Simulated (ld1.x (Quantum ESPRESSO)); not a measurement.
**Cutoff test, platinum, ultrasoft**

Pt, ultrasoft, made with ld1.x (Quantum ESPRESSO) 7.5 (PBE, scalar-relativistic). Core [Kr] 4d10, reference 4f14 5s2 5p6 5d8 6s2 6p0. Waves: 5s (bound): rcut 1.20, rcutus 1.40 bohr; 6s (bound): rcut 1.20, rcutus 1.40 bohr; 5p (bound): rcut 1.45, rcutus 1.70 bohr; 6p (bound, empty): rcut 1.45, rcutus 1.70 bohr; 5d (bound): rcut 1.35, rcutus 1.85 bohr; 5d channel at 1.05 Ry: rcut 1.35, rcutus 1.85 bohr; 4f (bound): rcut 0.85, rcutus 1.10 bohr; 4f channel at -0.95 Ry: rcut 0.85, rcutus 1.10 bohr. Local part: all-electron potential smoothed inside 1.70 bohr (lloc = -2). Core correction: Bessel-smoothed model core inside 0.85 bohr. Augmentation charge: PSQ, inside the norm-conserving radii.

The pseudo-atom Hamiltonian at the reference potential is diagonalised in spherical Bessel functions j_l(qr) that vanish at 20 bohr, with q² up to the cutoff. All-electron valence levels (Ry): 5s -7.6852, 6s -0.4779, 5p -4.3066, 6p -0.0853, 5d -0.5913, 4f -5.3600.

Problem. How do the lowest levels (Ry) of each channel move with the cutoff, and are there ghosts?

Solution.

```
cutoff (Ry)     s #1     s #2     p #1     p #2    p #3     d #1    d #2     f #1    f #2  Σ f·Δε (mRy)
          8  -6.8964  -0.3561  -3.4520  -0.0335  0.0670  -0.0774  0.0724   0.1145  0.2406       87704.3
         21  -7.6651  -0.4675  -4.2838  -0.0688  0.0569  -0.5667  0.0668   0.1145  0.2406       77039.3
         50  -7.6849  -0.4779  -4.3064  -0.0852  0.0536  -0.5914  0.0666  -3.3638  0.1145       27949.3
         90  -7.6852  -0.4780  -4.3066  -0.0853  0.0536  -0.5914  0.0666  -5.3072  0.1145         739.4
        180  -7.6852  -0.4780  -4.3066  -0.0853  0.0536  -0.5915  0.0666  -5.3597  0.1145           4.6
        350  -7.6852  -0.4780  -4.3066  -0.0853  0.0536  -0.5915  0.0666  -5.3600  0.1145           0.1
        400  -7.6852  -0.4780  -4.3066  -0.0853  0.0536  -0.5915  0.0666  -5.3600  0.1145           0.0
```

Result: no extra level below or beside the all-electron valence levels (s, p, d, f tested); 10 mRy is reached at 180 Ry and 1 mRy at 260 Ry.

Test run stopped at test 1 of 7 (negative rho).

Cost: the run behind this took 1.6 s of wall time on one thread (processor not recorded).
